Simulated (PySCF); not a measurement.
Job file and geometry (Å, from GFN2-xTB) of an NMR shielding run on SMILES CC[Si@@]([SiH3])([AsH2])SC, C3H13AsSSi2, GIAO PBE0/pcSseg-1 NMR shielding, non-relativistic, gas phase in PySCF; density fitting, a coarse starting grid and PySCF grid level 2 are the driver's defaults:

```
$ OMP_NUM_THREADS=1 python probes_run.py task.json out

{"job": {"kind": "nmr", "xc": "PBE0", "basis": "pcSseg-1"}, "charge": 0, "multiplicity": 1}
C     -0.837350    -2.252857     0.078749
C     -0.138928    -1.196855     0.923664
Si    -0.121009     0.551246     0.109654
Si    -2.282263     1.323321    -0.355806
As     1.282166     1.834247     1.533134
S      0.852172     0.306784    -1.843919
C      2.567090     0.019259    -1.319230
H     -1.883490    -1.993487    -0.070728
H     -0.366170    -2.326886    -0.899143
H     -0.791549    -3.231137     0.554986
H      0.888396    -1.518425     1.125725
H     -0.632033    -1.118641     1.896528
H     -2.700359     1.182357    -1.748381
H     -2.372504     2.742961     0.005920
H     -3.256274     0.616297     0.482918
H      0.965374     3.090098     0.780931
H      0.114329     2.086988     2.434442
H      2.912838     0.860679    -0.717038
H      2.629002    -0.906940    -0.754305
H      3.165412    -0.058331    -2.221137
```

**Question.** What does the program print?

**Answer.** 
```
coarse grid: 74152 points
cycle   1  E = -3334.0796978035  dE = -6.089e-01  |g| = 7.647e-01  |ddm| = 4.055e+00
cycle   2  E = -3334.0685720379  dE =  1.113e-02  |g| = 6.364e-01  |ddm| = 9.527e-01
cycle   3  E = -3334.1316456796  dE = -6.307e-02  |g| = 1.284e-01  |ddm| = 6.874e-01
cycle   4  E = -3334.1358673621  dE = -4.222e-03  |g| = 2.641e-02  |ddm| = 1.793e-01
cycle   5  E = -3334.1360168176  dE = -1.495e-04  |g| = 6.127e-03  |ddm| = 3.187e-02
cycle   6  E = -3334.1360247499  dE = -7.932e-06  |g| = 1.471e-03  |ddm| = 9.217e-03
final grid: 152136 points
cycle   7  E = -3334.1361102194  dE =  2.213e-07  |g| = 1.961e-03  |ddm| = 6.848e-03
cycle   8  E = -3334.1361094418  dE =  7.776e-07  |g| = 2.683e-03  |ddm| = 6.891e-03
cycle   9  E = -3334.1361113449  dE = -1.903e-06  |g| = 1.287e-04  |ddm| = 3.731e-03
cycle  10  E = -3334.1361113495  dE = -4.643e-09  |g| = 3.118e-05  |ddm| = 2.180e-04
cycle  11  E = -3334.1361113498  dE = -2.365e-10  |g| = 4.177e-06  |ddm| = 3.124e-05
converged SCF energy = -3334.1361113498

GIAO shielding tensors (ppm)
atom      isotropic    diamagn.    paramagn.     s11        s22        s33       span
  0 C      175.664     247.481     -71.817    166.245    172.978    187.768     21.523
  1 C      170.896     254.735     -83.839    161.118    164.205    187.365     26.247
  2 Si     325.818     880.989    -555.171    262.216    352.299    362.938    100.721
  3 Si     454.961     880.684    -425.723    434.033    451.512    479.339     45.305
  4 As    1967.398    2879.878    -912.480   1792.270   1973.733   2136.191    343.921
  5 S      682.068    1059.893    -377.824    582.940    618.181    845.083    262.143
  6 C      171.899     251.924     -80.025    160.751    167.734    187.212     26.461
  7 H       31.001      30.750       0.251     25.588     30.120     37.294     11.705
  8 H       30.100      30.961      -0.862     24.217     31.173     34.908     10.690
  9 H       30.375      28.582       1.793     24.902     27.205     39.017     14.115
 10 H       30.437      33.311      -2.874     25.819     30.510     34.983      9.164
 11 H       30.974      32.965      -1.992     25.668     30.774     36.478     10.811
 12 H       28.083      29.132      -1.049     24.022     26.330     33.898      9.876
 13 H       28.158      29.194      -1.036     23.998     26.928     33.549      9.551
 14 H       28.082      29.414      -1.332     24.187     26.364     33.695      9.508
 15 H       29.958      30.593      -0.635     22.447     24.778     42.649     20.202
 16 H       30.163      30.797      -0.634     22.871     25.339     42.278     19.408
 17 H       29.545      31.099      -1.553     22.369     30.672     35.594     13.225
 18 H       29.618      31.684      -2.066     23.846     28.367     36.639     12.793
 19 H       29.683      29.101       0.582     23.562     26.379     39.107     15.544
```

Relativistic effects, spin–orbit coupling among them, are left out; they matter for As and for the light atoms bonded to it.

Size and cost of the density-fitted run: 229 basis functions, 3.2 min wall time on 1 thread of an Intel Xeon, shared host; peak memory 1 GiB.
